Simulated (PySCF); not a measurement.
The same groups moved round the core (silole cyano). Isolated molecules, 0 K electronic values unless said otherwise. Strings in code marks are SMILES.

The numbers are results of PBE-D3(BJ)/def2-TZVP // B3LYP-D3(BJ)/def2-SVP in PySCF, not measurements. Excitations are Tamm–Dancoff values on a coarser integration grid. The basis has no diffuse functions, so Rydberg states are missing or too high.

```
species                S1–T1 gap (TDA) (eV)  T1 excitation (TDA) (eV)  HOMO–LUMO gap (eV)  dipole moment (D)  HOMO (eV)
---------------------  --------------------  ------------------------  ------------------  -----------------  ---------
`C1=C[SiH2]C(C#N)=C1`                  1.79                      2.33                2.88               4.85      -6.39
`[SiH2]1C=C(C=C1)C#N`                  1.70                      2.48                3.07               3.90      -6.51
`N#C[SiH]1C=CC=C1`                     1.67                      2.60                3.22               4.22      -6.37
```
